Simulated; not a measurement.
Reactions of `CBO[SiH2]F`.

Program: an electronic-structure code. Geometries: PBE0-D4/def2-TZVP. ΔE: electronic, gas phase. CBS: MP2 limit from def2 TZ/QZ plus the TZ coupled-cluster correction, frozen cores. This one scheme is used for every species. DFT in def2-TZVPP. Triplets are unrestricted, without spin–orbit coupling. For Ge outer-core shells are correlated without core-valence functions, which leaves a few kJ/mol of doubt a bond. Scalar relativity is left out up to krypton. Each species was taken in one conformer, which may not be the lowest.

| reaction | CCSD(T)/CBS(def2) (kcal/mol) |
| --- | --- |
| `CBO[SiH2]F` + NH₃ → `NBO[SiH2]F` + CH₄ | ? |
| `CBO[SiH2]F` + `NBN` → `CBNBN` + `O[SiH2]F` | 2.7 |
| `CBO[SiH2]F` + `N[Si]N` → `CBO[SiH](N)F` + `N[SiH]` | 5.1 |
| `CBO[SiH2]F` + `[F][GeH3]` → `C[BH][GeH2][F]` + `O[SiH2]F` | 34.3 |
| `CBO[SiH2]F` → `BC[SiH](O)F` | 28.0 |
| `CBO[SiH2]F` + `CCS[SiH2]C` → `C[SiH2]S[SiH2]F` + `CBOCC` | 14.0 |
| `CBO[SiH2]F` + `BC(=C)S` → `BC(=C)S[SiH2]F` + `CBO` | 10.7 |
| `CBO[SiH2]F` → `BO[SiH2]F` + `[CH2]` (triplet) | 117.2 |
| `CBO[SiH2]F` + `N[Si](F)(F)F` → `CN[Si](F)(F)F` + `BO[SiH2]F` | ? |
| `CBO[SiH2]F` + `CC(=O)O` → `CBOC(C)=O` + `O[SiH2]F` | ? |

Task: Fill in the missing values. (Estimate.)

Result: The calculation gave: `CBO[SiH2]F` + NH₃ → `NBO[SiH2]F` + CH₄: -29.1 kcal/mol; `CBO[SiH2]F` + `N[Si](F)(F)F` → `CN[Si](F)(F)F` + `BO[SiH2]F`: +22.8 kcal/mol; `CBO[SiH2]F` + `CC(=O)O` → `CBOC(C)=O` + `O[SiH2]F`: +5.9 kcal/mol.

Largest T1 diagnostic: 0.015, for `N[SiH]`.

Wall-clock times of runs on species here (3 to 15 atoms): PBE0-D4/def2-TZVPP single point (25 runs), 0.25 to 4.7 s each on 2 to 4 threads, plus one NVIDIA H100 GPU for 2 of the runs; PBE0-D4/def2-TZVP vibrational analysis (19 runs), 1.7 s to 5 min each on 2 to 4 threads. They ran on various AMD EPYC, Arm Neoverse and Intel Xeon processors (where recorded). Some hosts and some GPUs were shared with other jobs. The program was a development build.
